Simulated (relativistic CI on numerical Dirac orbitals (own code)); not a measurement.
## Energy levels of Md XXIV

These numbers are calculated, not measured: Dirac-Coulomb-Breit CI, KLI orbitals optimised for each configuration, model QED, unscaled Slater integrals (own radial code, finite nucleus).

CI space (outside the closed core [Kr] 4d10 4f14): 5s²5p⁶5d¹⁰, 5s²5p⁶5d⁹5f, 5s²5p⁶5d⁹6s, 5s²5p⁶5d⁹5g, 5s²5p⁵5d¹⁰5f, 5s²5p⁶5d⁹6p, 5s²5p⁶5d⁹6d, 5s²5p⁵5d¹⁰5g, 5s5p⁶5d¹⁰5f. Double excitations out of closed p, d and f shells are left out; levels of such configurations are missing from the list, as are those of other unlisted configurations, and high levels can miss mixing partners.

| No. | Configuration | Term | J | E (cm⁻¹) | % | Next component (%) | Lifetime (s) |
| --- | --- | --- | --- | --- | --- | --- | --- |
| 1 | 5s²5p⁶5d¹⁰ | ¹S | 0 | 0 | 100 |  |  |
| 2 | 5s²5p⁶5d⁹6s | ³D | 3 | 1169748 | 100 |  |  |
| 3 | 5s²5p⁶5d⁹5f | ³P° | 0 | 1176209 | 100 |  | 8.96e+12 |
| 4 | 5s²5p⁶5d⁹6s | ¹D | 2 | 1179044 | 55 | 45 ³D | 8.08e-08 |
| 5 | 5s²5p⁶5d⁹5f | ³P° | 1 | 1190620 | 81 | 19 ³D° | 1.55e-09 |
| 6 | 5s²5p⁶5d⁹5f | ³H° | 5 | 1213577 | 58 | 38 ¹H° | 3.50e+07 |
| 7 | 5s²5p⁶5d⁹5f | ³D° | 2 | 1214624 | 51 | 34 ³P° | 1.55e-05 |
| 8 | 5s²5p⁶5d⁹5f | ³F° | 3 | 1230200 | 58 | 25 ³D° | 8.30e-06 |
| 9 | 5s²5p⁶5d⁹5f | ³H° | 6 | 1232949 | 100 |  | 1.06e-02 |
| 10 | 5s²5p⁶5d⁹5f | ³G° | 4 | 1234348 | 48 | 21 ¹G° | 3.14e-04 |
| 11 | 5s²5p⁶5d⁹5f | ¹D° | 2 | 1241002 | 52 | 25 ³F° | 1.85e-05 |
| 12 | 5s²5p⁶5d⁹5f | ³F° | 4 | 1259451 | 63 | 32 ¹G° | 3.08e-05 |
| 13 | 5s²5p⁶5d⁹5f | ³G° | 5 | 1269257 | 80 | 18 ¹H° | 1.60e-03 |
| 14 | 5s²5p⁶5d⁹5f | ¹F° | 3 | 1276149 | 43 | 42 ³D° | 1.30e-05 |
| 15 | 5s²5p⁶5d⁹5f | ³D° | 1 | 1299245 | 78 | 18 ³P° | 6.61e-12 |
| 16 | 5s²5p⁶5d⁹6s | ³D | 1 | 1316396 | 100 |  | 5.25e-06 |
| 17 | 5s²5p⁶5d⁹6s | ³D | 2 | 1322725 | 55 | 45 ¹D | 6.46e-08 |
| 18 | 5s²5p⁶5d⁹5f | ³H° | 4 | 1354636 | 79 | 16 ¹G° | 2.19e-05 |
| 19 | 5s²5p⁶5d⁹5f | ¹D° | 2 | 1363254 | 48 | 31 ³F° | 2.28e-07 |
| 20 | 5s²5p⁶5d⁹5f | ³D° | 2 | 1380633 | 48 | 28 ³F° | 1.77e-07 |
| 21 | 5s²5p⁶5d⁹5f | ³G° | 3 | 1391821 | 72 | 15 ¹F° | 1.65e-07 |
| 22 | 5s²5p⁶5d⁹5f | ¹H° | 5 | 1394104 | 43 | 40 ³H° | 1.84e-05 |
| 23 | 5s²5p⁶5d⁹5f | ¹F° | 3 | 1410723 | 39 | 32 ³D° | 4.89e-08 |
| 24 | 5s²5p⁶5d⁹5f | ³G° | 4 | 1413011 | 47 | 31 ¹G° | 2.35e-06 |
| 25 | 5s²5p⁶5d⁹6p | ³P° | 2 | 1465118 | 52 | 33 ³D° | 5.98e-11 |
| 26 | 5s²5p⁶5d⁹6p | ³F° | 3 | 1469703 | 46 | 33 ¹F° | 5.95e-11 |
| 27 | 5s²5p⁶5d⁹5f | ¹P° | 1 | 1593118 | 53 | 22 5s²5p⁶5d⁹6p ³D° | 4.30e-13 |
| 28 | 5s²5p⁶5d⁹6p | ³F° | 2 | 1612063 | 77 | 17 ¹D° | 5.96e-11 |
| 29 | 5s²5p⁶5d⁹5f | ¹P° | 1 | 1652471 | 44 | 27 5s²5p⁶5d⁹6p ³D° | 1.64e-13 |
| 30 | 5s²5p⁶5d⁹6p | ³F° | 4 | 1781445 | 100 |  | 6.78e-12 |
| 31 | 5s²5p⁶5d⁹6p | ¹D° | 2 | 1788789 | 49 | 38 ³P° | 6.84e-12 |
| 32 | 5s²5p⁶5d⁹6p | ¹P° | 1 | 1790340 | 61 | 34 ³P° | 8.10e-13 |
| 33 | 5s²5p⁶5d⁹6p | ³D° | 3 | 1798848 | 72 | 27 ¹F° | 6.53e-12 |
| 34 | 5s²5p⁶5d⁹6p | ³P° | 0 | 1916975 | 100 |  | 7.02e-12 |
| 35 | 5s²5p⁶5d⁹6p | ³D° | 1 | 1933088 | 46 | 45 ³P° | 3.95e-12 |
| 36 | 5s²5p⁶5d⁹6p | ³F° | 3 | 1933176 | 52 | 40 ¹F° | 6.83e-12 |
| 37 | 5s²5p⁶5d⁹6p | ³D° | 2 | 1943132 | 54 | 22 ¹D° | 6.54e-12 |
| 38 | 5s²5p⁶5d⁹6d | ³S | 1 | 2214980 | 46 | 44 ³P | 2.02e-12 |
| 39 | 5s²5p⁶5d⁹6d | ³G | 4 | 2226377 | 52 | 41 ¹G | 2.05e-12 |
| 40 | 5s²5p⁶5d⁹6d | ³D | 2 | 2231268 | 50 | 31 ³P | 2.02e-12 |
| 41 | 5s²5p⁶5d⁹6d | ³F | 3 | 2237397 | 48 | 22 ³D | 2.03e-12 |
| 42 | 5s²5p⁶5d⁹6d | ¹P | 1 | 2275322 | 56 | 22 ³S | 3.48e-12 |
| 43 | 5s²5p⁶5d⁹6d | ³G | 5 | 2278443 | 100 |  | 3.14e-12 |
| 44 | 5s²5p⁶5d⁹6d | ³D | 3 | 2289432 | 60 | 36 ¹F | 3.24e-12 |
| 45 | 5s²5p⁶5d⁹6d | ¹D | 2 | 2289951 | 48 | 42 ³P | 3.29e-12 |

Energies count from the lowest computed level; ° marks odd parity; lifetimes are radiative, by E1, M1, E2, M2, E3 decay to levels of this space only; some are left blank where a channel outside the calculation adds to the decay or the decay crosses a small, uncertain gap.

The mean weight of the leading LS term, summed over parents, in these 45 levels is 64 %, and that of the leading jj configuration (from the same eigenvectors) 93 %, so jj coupling describes them better and the LS labels are nominal.

At this charge energies of transitions that change n are usually good to better than 1 %, and those within a shell (Δn = 0) to a few per cent.

LS names give the leading component of a level, which can be under half, so a name can repeat, a term be missing and a line seem to break the LS rules.

Time and hardware: the run behind this took 1.1 s of wall time on one thread of Intel Xeon Platinum 8375C (Ice Lake). The host was shared, so the time is rough.
